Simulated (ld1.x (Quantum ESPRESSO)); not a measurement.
**Building the ultrasoft potential for astatine (At) (PBE, scalar-relativistic).**

```json
{
 "Element": "At",
 "Generator": "ld1.x (Quantum ESPRESSO) 7.5",
 "Type": "ultrasoft",
 "Functional": "PBE",
 "Relativity": "scalar-relativistic",
 "Frozen core": "[Xe] 4f14 5d10",
 "Valence charge": "7",
 "Reference configuration": "6s1.5 6p5.5",
 "Partial waves": "6s (bound): rcut 1.55, rcutus 1.75 bohr; 6s channel at 0.05 Ry: rcut 1.55, rcutus 1.75 bohr; 6p (bound): rcut 2.15, rcutus 2.45 bohr; 6p channel at 4.8 Ry: rcut 2.15, rcutus 2.45 bohr; 6d channel at -0.15 Ry: rcut 2.00, rcutus 2.50 bohr; 6d channel at 0.6 Ry: rcut 2.00, rcutus 2.50 bohr",
 "Local potential": "all-electron potential smoothed inside 1.60 bohr (lloc = -2)",
 "Core correction": "a·sin(br)/r model core, default radius (core density twice the valence density)",
 "Augmentation charge": "built from norm-conserving waves at rcut, not smoothed further"
}
```

All-electron outer shells of the reference configuration (PBE, scalar-relativistic, ld1.x):

| shell | level (eV) | outermost node (bohr) | outermost maximum (bohr) |
| --- | --- | --- | --- |
| 5p | -117.67 | 0.46 | 0.82 |
| 5d | -40.40 | 0.49 | 0.97 |
| 6s | -19.85 | 0.93 | 1.70 |
| 6p | -6.98 | 1.07 | 2.16 |

What the tests gave:

| Item | Value |
| --- | --- |
| Largest excitation error | -137 meV (all-electron minus pseudo) for 6s2 6p2, out of 7 test configurations |
| Lowest eigenvalue of the overlap operator | 0.33 (s channel) |

A Bessel basis up to 400 Ry misses an occupied level by 0.38 Ry, so cutoffs and ghosts were not judged.

Generation and tests took about 2.6 s on one core of a shared server CPU.
